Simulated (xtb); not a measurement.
xtb input (GFN2-xTB):

```bash
xtb mol.xyz --gfn 2 --sp --chrg 0 --uhf 1
```
mol.xyz:
```
3

Ga     0.84161737     0.39348325     0.27558982
I     -0.57027994     1.57854338    -1.50881812
I      0.07801318    -1.80869395     1.34762407
```

End of the output:

```
         :::::::::::::::::::::::::::::::::::::::::::::::::::::
         ::                     SUMMARY                     ::
         :::::::::::::::::::::::::::::::::::::::::::::::::::::
         :: total energy              -8.928299292838 Eh    ::
         :: gradient norm              0.016949107963 Eh/a0 ::
         :: HOMO-LUMO gap              4.811554900200 eV    ::
         ::.................................................::
         :: SCC energy                -8.937289898929 Eh    ::
         :: -> isotropic ES            0.007156330377 Eh    ::
         :: -> anisotropic ES          0.003081971920 Eh    ::
         :: -> anisotropic XC         -0.013210573558 Eh    ::
         :: -> dispersion             -0.002767365340 Eh    ::
         :: repulsion energy           0.008990606091 Eh    ::
         :: add. restraining           0.000000000000 Eh    ::
         :: total charge               0.000000000000 e     ::
         :::::::::::::::::::::::::::::::::::::::::::::::::::::

           -------------------------------------------------
          |                Property Printout                |
           -------------------------------------------------

    * Orbital Energies and Occupations

         #    Occupation            Energy/Eh            Energy/eV
      -------------------------------------------------------------
         1        2.0000           -0.7607437             -20.7009
         2        2.0000           -0.7578531             -20.6222
         3        2.0000           -0.5526750             -15.0391
         4        2.0000           -0.4610749             -12.5465
         5        2.0000           -0.4495118             -12.2318
         6        2.0000           -0.4454551             -12.1215
         7        2.0000           -0.4447951             -12.1035
         8        2.0000           -0.4385976             -11.9348
         9        1.0000           -0.3842183             -10.4551 (HOMO)
        10                         -0.2073969              -5.6436 (LUMO)
        11                         -0.1526650              -4.1542
Note: The following floating-point exceptions are signalling: IEEE_DENORMAL
normal termination of xtb
        12                         -0.1070164              -2.9121
        13                         -0.0464536              -1.2641
        14                         -0.0344152              -0.9365
        15                         -0.0253815              -0.6907
        16                         -0.0105644              -0.2875
        17                          0.0011323               0.0308
        18                          0.0021154               0.0576
        19                          0.0089830               0.2444
        20                          0.0117691               0.3203
       ...                                ...                  ...
        27                          2.0238898              55.0728
      -------------------------------------------------------------
                  HL-Gap            0.1768214 Eh            4.8116 eV
             Fermi-level           -0.3536078 Eh           -9.6222 eV

     #   Z          covCN         q      C6AA      α(0)
     1  31 Ga       1.701     0.191   215.712    33.057
     2  53 I        0.852    -0.095   378.745    33.596
     3  53 I        0.852    -0.095   378.745    33.596

 Mol. C6AA /au·bohr⁶  :       2845.017653
 Mol. C8AA /au·bohr⁸  :     276632.025171
 Mol. α(0) /au        :        100.248860

Wiberg/Mayer (AO) data.
largest (>0.10) Wiberg bond orders for each atom

 ---------------------------------------------------------------------------
     #   Z sym  total        # sym  WBO       # sym  WBO       # sym  WBO
 ---------------------------------------------------------------------------
     1  31 Ga   2.406 --     3 I    1.203     2 I    1.203
     2  53 I    1.380 --     1 Ga   1.203     3 I    0.176
     3  53 I    1.380 --     1 Ga   1.203     2 I    0.176
 ---------------------------------------------------------------------------

Topologies differ in total number of bonds
Writing topology from bond orders to xtbtopo.mol

molecular dipole:
                 x           y           z       tot (Debye)
 q only:        0.392       0.183       0.128
   full:        1.671       0.781       0.547       4.891
molecular quadrupole (traceless):
                xx          xy          yy          xz          yz          zz
 q only:        1.967       0.869      -1.370      -0.256       2.570      -0.598
  q+dip:        9.801       3.772      -7.242      -2.289      14.263      -2.559
   full:       10.547       3.681      -8.076      -3.149      16.335      -2.471

           -------------------------------------------------
          | TOTAL ENERGY               -8.928299292838 Eh   |
          | GRADIENT NORM               0.016949107963 Eh/α |
          | HOMO-LUMO GAP               4.811554900200 eV   |
           -------------------------------------------------

------------------------------------------------------------------------
------------------------------------------------------------------------
 total:
 SCF:
```
